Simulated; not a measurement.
Reactions of CH5Al2F (`[CH3][AlH][AlH][F]`).

Calculated with an electronic-structure code (gas phase, PBE0-D4/def2-TZVP geometries, no zero-point term in ΔE). CCSD(T)/CBS adds triple-zeta CCSD(T) − MP2 to the extrapolated MP2 energy (def2 sets, frozen cores). This one scheme is used for every species. Elements past krypton have def2 core potentials. For Se, Te outer-core shells are correlated without core-valence functions, which leaves a few kJ/mol of doubt a bond. Scalar relativity is left out up to krypton. Each species was taken in one conformer, which may not be the lowest.

(1) Order these by ΔE at CCSD(T)/CBS, lowest first. (Estimate.)
A. `[CH3][AlH][AlH][F]` + H–F → `[F][AlH][F]` + `[CH3][AlH2]`
B. `[CH3][AlH][AlH][F]` + H₂O → `[CH3][AlH][OH]` + `[F][AlH2]`
C. `[CH3][AlH][AlH][F]` + HCl → `[CH3][AlH][Cl]` + `[F][AlH2]`
D. `[CH3][AlH][AlH][F]` + `C[SeH]` → `C[Se][AlH][F]` + `[CH3][AlH2]`
E. `[CH3][AlH][AlH][F]` + `N=CO` → `N=[C](O)[AlH][F]` + `[CH3][AlH2]`
F. `[CH3][AlH][AlH][F]` + CH₃SH → `C[S][AlH][F]` + `[CH3][AlH2]`
G. `[CH3][AlH][AlH][F]` + H₂Te → `[CH3][AlH][TeH]` + `[F][AlH2]`
H. `[CH3][AlH][AlH][F]` + `NC[SiH3]` → `[CH3][AlH][NH]C[SiH3]` + `[F][AlH2]`

Largest T1 diagnostic: 0.015, for `N=[C](O)[AlH][F]`.

## Answers

(1) A (-1.91 eV), C (-1.79 eV), B (-1.46 eV), G (-1.35 eV), D (-1.21 eV), F (-1.12 eV), H (-1.03 eV), E (+0.19 eV).

Wall times of runs on species here (2 to 15 atoms): PBE0-D4/def2-TZVP relaxation (19 runs), 0.65 s to 5.3 min each; PBE0-D4/def2-TZVP vibrational analysis (19 runs), 0.8 s to 2.4 min each. They ran on 2 to 4 threads of various AMD EPYC, Arm Neoverse and Intel Xeon processors (where recorded). Some hosts were shared with other jobs. The program was a development build.
